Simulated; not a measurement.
Method: frozen-core CCSD(T)/cc-pVTZ // PBE0-D3(BJ)/def2-TZVP. The geometry is that of the parent before the electron was removed.

Input:
```yaml
crystal:
  periodic: [false, false, false]
  atoms:
    - { symbol: Si, position_ang: [1.549236, -0.886037, 0.591585] }
    - { symbol: C, position_ang: [0.146763, -0.083989, 0.056012] }
    - { symbol: Si, position_ang: [-1.445628, -1.007776, -0.050494] }
    - { symbol: Si, position_ang: [0.239146, 1.697729, -0.410165] }
    - { symbol: H, position_ang: [2.867795, -0.221865, 0.707158] }
    - { symbol: H, position_ang: [1.56542, -2.313548, 0.985335] }
    - { symbol: H, position_ang: [-1.972005, -1.007418, -1.443623] }
    - { symbol: H, position_ang: [-1.256621, -2.420851, 0.381439] }
    - { symbol: H, position_ang: [-2.484108, -0.385143, 0.816534] }
    - { symbol: H, position_ang: [-0.67522, 2.518771, 0.431085] }
    - { symbol: H, position_ang: [1.62713, 2.209443, -0.234896] }
    - { symbol: H, position_ang: [-0.161905, 1.900685, -1.82997] }
basis:
  gaussian: { orbitals: cc-pVTZ }
correlation:
  method: ccsd_t
total_charge: 1
magnetization:
  spin_polarized: true
  initial_magnetization: 1
```

Output:

```
WARN dft: RAYON_NUM_THREADS=2 ignored (pool sized by the plan → 2); use --threads N
Functional definition: HF
1391 factors; integrals over basis functions are off by at most 1.2e-3 eV
mean field evaluation 1: about -24731.1588 eV, gradient 2.6e1 eV
mean field evaluation 2: about -24731.1761 eV, gradient 2.6e1 eV
mean field evaluation 4: about -24736.1598 eV, gradient 3.4e0 eV
mean field evaluation 8: about -24736.4314 eV, gradient 2.0e-1 eV
mean field evaluation 16: about -24736.3695 eV, gradient 1.0e0 eV
mean field evaluation 32: about -24733.5581 eV, gradient 2.0e0 eV
mean field evaluation 64: about -24733.4756 eV, gradient 1.0e-2 eV
mean field evaluation 96: about -24734.0565 eV, gradient 2.3e-3 eV
mean field -24736.43266973 eV, -909.0471336563 hartree, gradient 4.0e-6 eV, S^2 0.758608; 3 other end points of the search recorded, 0 dependent functions left out
determinant -24736.43266973 eV, -909.0471336563 hartree, with singles and doubles -24751.99803326 eV, -909.6191502156 hartree
determinant -24734.05650536 eV, -908.9598112263 hartree, with singles and doubles -24750.02277917 eV, -909.5465609665 hartree
determinant -24733.47560053 eV, -908.9384633675 hartree, with singles and doubles -24749.68285238 eV, -909.5340688872 hartree
16 core orbitals not correlated
reference -24736.43266973 eV, -909.0471336563 hartree; 12, 11 occupied and 216, 217 virtual orbitals, 1391 factors
second order -13.21612499 eV of doubles, -0.00000000 eV of singles
cycle   1  -15.19223606 eV  change    -1.1e0 eV  update   3.1e-2
cycle   2  -15.21452112 eV  change   -2.2e-2 eV  update   8.2e-3
cycle   3  -15.21912119 eV  change   -4.6e-3 eV  update   4.1e-3
cycle   4  -15.22238400 eV  change   -3.3e-3 eV  update   2.1e-3
cycle   5  -15.22456397 eV  change   -2.2e-3 eV  update   1.2e-3
cycle   6  -15.22496169 eV  change   -4.0e-4 eV  update   5.1e-4
cycle   7  -15.22507451 eV  change   -1.1e-4 eV  update   1.9e-4
cycle   8  -15.22510227 eV  change   -2.8e-5 eV  update   9.1e-5
cycle   9  -15.22507618 eV  change    2.6e-5 eV  update   4.4e-5
cycle  10  -15.22506728 eV  change    8.9e-6 eV  update   1.8e-5
perturbative correction -0.55371002 eV, -0.0203484680 hartree
Total energy: -24752.21144703 eV, -909.6269930270 hartree
```

Cost: around 60 core-minutes (rough).
